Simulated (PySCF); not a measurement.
Electron correlation in Si²⁺ (silicon, charge +2)

[Ne] 3p2, high-spin 3P determinant (an excited configuration). Computed with PySCF 2.14 in aug-cc-pwCVTZ (8s7p5d3f, 75 functions), with no relativity, point nucleus. Frozen: 1s2; 10 electrons correlated.

| level | correlation energy (mhartree) |
| --- | --- |
| CCSD | -263.01 |
| (T) | -1.65 |
| CCSD(T) | -264.66 |

Diagnostics: T1 = 0.0037, D1 = 0.0104, largest double amplitude 0.064.

Cost of the coupled-cluster step: 21 s of wall time on 1 thread of Neoverse-V1 (shared host), for 10 correlated electrons.
